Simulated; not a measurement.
Computed with an electronic-structure code on PBE0-D4/def2-TZVP structures; ΔE is electronic, products minus reactants. CCSD(T)/CBS is the MP2 limit (def2-TZVPP, def2-QZVPP) plus CCSD(T) − MP2 in def2-TZVPP, frozen cores. This one scheme is used for every species. DFT in def2-TZVPP. Each species was taken in one conformer, which may not be the lowest.

Reaction (ligand exchange at the Si–O bond): `BO[SiH2]F` + `BC(=C)O` → `BC(=C)O[SiH2]F` + `BO`

```
         species  r2SCAN-D4 energy (Eh)
     `BO[SiH2]F`             -491.92427
       `BC(=C)O`             -179.21404
`BC(=C)O[SiH2]F`             -569.24573
            `BO`             -101.89121
```

**Question.** Work out ΔE.

**Answer.** ΔE = (-569.24573) + (-101.89121) − (-491.92427) − (-179.21404) = 0.00137 Eh = +3.6 kJ/mol. CCSD(T)/CBS gives +3.7 kJ/mol.

Largest T1 diagnostic among the species: 0.014.

The D4 term adds −4.9 kJ/mol with B3LYP and −2.9 kJ/mol with PBE0; it sums over pairs of atoms, weighted by their polarisabilities, and B3LYP, whose exchange is more repulsive, gets the larger term. In def2-TZVPP, CCSD(T) changes the Hartree–Fock value by −7.9 kJ/mol (the triples alone add −1.1 kJ/mol) and MP2 changes it by −8.4 kJ/mol.

B3LYP here is the variant with VWN-RPA as its local correlation; programs differ in this.

Wall times of runs on species here (5 to 12 atoms): PBE0-D4/def2-TZVPP single point (4 runs), 0.65 to 15 s each; CCSD(T)/def2-TZVPP single point (4 runs), 2.5 s to 3.8 min each. They ran on 2 to 4 threads of various Arm Neoverse and Intel Xeon processors (where recorded). Some hosts were shared, and the program was a development build.
